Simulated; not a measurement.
Polarisability of the terbium ion Tb4+, [Xe] 4f7, at imaginary frequency. All-electron calculation, scalar-relativistic Kohn-Sham, exchange-only LDA, spin-polarised, spherical densities, finite nucleus; open shells are filled with parallel spins first (spin-orbit coupling, left out, can overturn this in heavy ions); Fermi nuclear charge, rms radius 5.06 fm. Program: a radial shooting solver on a logarithmic mesh with Libxc functionals. Response by self-consistent Sternheimer equations with the Hartree and adiabatic exchange-only LDA kernel, the relativistic mass of each level held fixed and spin-orbit coupling left out.

w (hartree)  alpha1(iw) (bohr^3)
0.00266                    4.294
0.0143                     4.294
0.0360                     4.291
0.0697                     4.283
0.118                      4.263
0.186                      4.217
0.280                      4.125
0.413                      3.948
0.605                      3.632
0.892                      3.115
1.35                       2.383
2.12                       1.551
3.59                      0.8287
6.94                      0.3406
17.5                     0.08310

Static values: alpha1 = 4.294 bohr^3 (0.6363 angstrom^3; uncoupled 7.664). C6 = 21.86, triple-dipole C9 = 66.77 atomic units. One-pole (London) frequency 4 C6 / (3 alpha1^2) = 1.581 hartree, against 2.027 for minus the highest occupied eigenvalue.

Run time: the run behind this took 1.6 s (wall time) on one thread (processor not recorded).
